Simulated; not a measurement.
The numbers below are computed, except where a source is named.
Ionisation ladder of praseodymium, from Pr44+ to Pr58+. Each ion is in the ground configuration listed by NIST, and IE = E(next ion) - E(this ion), with E = 0 for the bare nucleus. Code: a radial shooting solver on a logarithmic mesh with Libxc functionals. Model: scalar-relativistic Kohn-Sham, LDA (Slater exchange, VWN5 correlation), spin-polarised, spherical densities, finite nucleus; open shells are filled with parallel spins first (spin-orbit coupling, left out, can overturn this in heavy ions); Fermi nuclear charge, rms radius 4.8919 fm.

| species | configuration | IE, Delta-SCF (eV) | <r> HOMO (bohr) | IE, NIST (eV) | kind | error (eV) |
|---|---|---|---|---|---|---|
| Pr44+ | [Ne] 3s2 3p3 | 3564.5 | 0.240 | 3512 | theory | +52.5 |
| Pr45+ | [Ne] 3s2 3p2 | 3658.1 | 0.238 | 3729 | theory | -70.9 |
| Pr46+ | [Ne] 3s2 3p1 | 3750.6 | 0.237 | 3832 | theory | -81.4 |
| Pr47+ | [Ne] 3s2 | 4039.9 | 0.243 | 4030 | theory | +9.9 |
| Pr48+ | [Ne] 3s1 | 4139.0 | 0.242 | 4130 | theory | +9.0 |
| Pr49+ | [Ne] | 9537.3 | 0.0886 | 9378 | theory | +159.3 |
| Pr50+ | [He] 2s2 2p5 | 9789.1 | 0.0879 | 9632 | theory | +157.1 |
| Pr51+ | [He] 2s2 2p4 | 10036.5 | 0.0873 | 9913 | theory | +123.5 |
| Pr52+ | [He] 2s2 2p3 | 10372.7 | 0.0865 | 10175 | theory | +197.7 |
| Pr53+ | [He] 2s2 2p2 | 10633.7 | 0.0858 | 10959 | theory | -325.3 |
| Pr54+ | [He] 2s2 2p1 | 10890.1 | 0.0853 | 11262 | theory | -371.9 |
| Pr55+ | [He] 2s2 | 11653.5 | 0.0978 | 11641 | theory | +12.5 |
| Pr56+ | [He] 2s1 | 11904.4 | 0.0974 | 11895.9 | theory | +8.5 |
| Pr57+ | [He] | 48636 | 0.0240 | 48571.7 | theory | +64.3 |
| Pr58+ | 1s1 | 49708 | 0.0238 | 49722.4 | theory | -14.4 |

Reference values: NIST Atomic Spectra Database (exp. = measured, semi-emp. = semi-empirical, theory = theoretical value adopted there). The ionisation energy per charge of the ion left behind rises most, in proportion, at Pr57+ ([He]), from 208.85 to 838.55 eV. Open shells are spherical and high-spin; term and fine-structure splittings are not resolved. Spin-orbit splitting is averaged out at the scalar-relativistic level.

Cost: 15 timed runs behind this took 0.02 to 0.09 s of wall time each (median 0.05 s), on one thread (processor not recorded).
